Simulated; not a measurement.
Final energies of Mo(O)F3 ([O]=[Mo]([F])([F])[F]) in kcal/mol relative to the state "doublet", each level at its own relaxed geometry (unnamed code in def2-TZVP with def2 ECPs; the program runs unrestricted). Saddle points were followed down their imaginary modes. These are local relaxations, not a global search.

The multiplicity alone is fixed; the levels may sit in different spatial states of the open shells.

The structure taken as zero, at PBE0/def2-TZVP with def2 ECPs:

```xyz
5

Mo     0.0388     0.1522    -0.0534
O      1.0861     0.5090    -1.2765
F      0.8957    -0.9820     1.1311
F     -1.1356    -1.1368    -0.6714
F     -0.8852     1.4575     0.8703
```
Charge 0, spin multiplicity 2.

```
state                                                                  ends at PBE0 as   PBE  r2SCAN  B3LYP (VWN5)  PBE0
-------  -----------------------------------------------------------------------------  ----  ------  ------------  ----
doublet  bonds of the start, four-coordinate with largest angles of 122° and 110° (Cs)   0.0     0.0           0.0   0.0
quartet  bonds of the start, four-coordinate with largest angles of 116° and 116° (Cs)  81.7    74.9          73.3   [?]
```

Problem. Estimate the withheld PBE0 energies.

Solution. 
- quartet, PBE0: 72.5

Spin–orbit coupling is left out, which matters for heavy atoms.
